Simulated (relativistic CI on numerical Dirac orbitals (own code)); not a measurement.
Radial Dirac CI calculation of Gd LXII.

Command:

```sh
python run_levels.py task.json out
```

Input:

```
atom Gd  Z=64  charge=61  electrons=3
nucleus A=158  rms_radius_fm=5.1569
hamiltonian dirac-coulomb  breit=on  qed=on  c_scale=1
orbitals kli  potential=per-configuration
slater_scale 1.2
correlation none
mixing on
grid step=0.04 r_max=2.2
scf mixing=0.4 start=bare max_iterations=150 tolerance=2e-08 node_fill=0.05
configurations
  [He] 2s
end
```

Output:

```
SCF 1: [He] 2s
 iter      energy (Ha)   residual   last orbital (Ha)
    1     -4826.369401   1.40e+00   -551.49754
    2     -4826.650557   8.41e-01   -540.19273
    3     -4826.811810   4.56e-03   -523.43247
    4     -4826.811776   7.94e-04   -523.43495
    5     -4826.811767   6.70e-07   -523.43498
    6     -4826.811767   6.18e-08   -523.43497
    7     -4826.811767   1.63e-10   -523.43497
orbital energies (Ha): 1s -2107.2319  2s -523.4350
configuration averages (Ha): Dirac-Coulomb, Breit, QED
  2s                           -4826.811767    4.052118    6.024283
levels: no., configuration, term, J, E (cm-1), weight
   1 2s                     2S   1/2              0.0  1.00
lowest total energy -4816.735366 Ha
end: converged
```

Against the reference input this run has: Slater scale 1.2, start potential bare, grid step 0.04. The reference run ends at -4816.735559 Ha with Breit and QED terms.

Run time about 0.01 s of CPU on one thread of Neoverse-V2 (shared host).
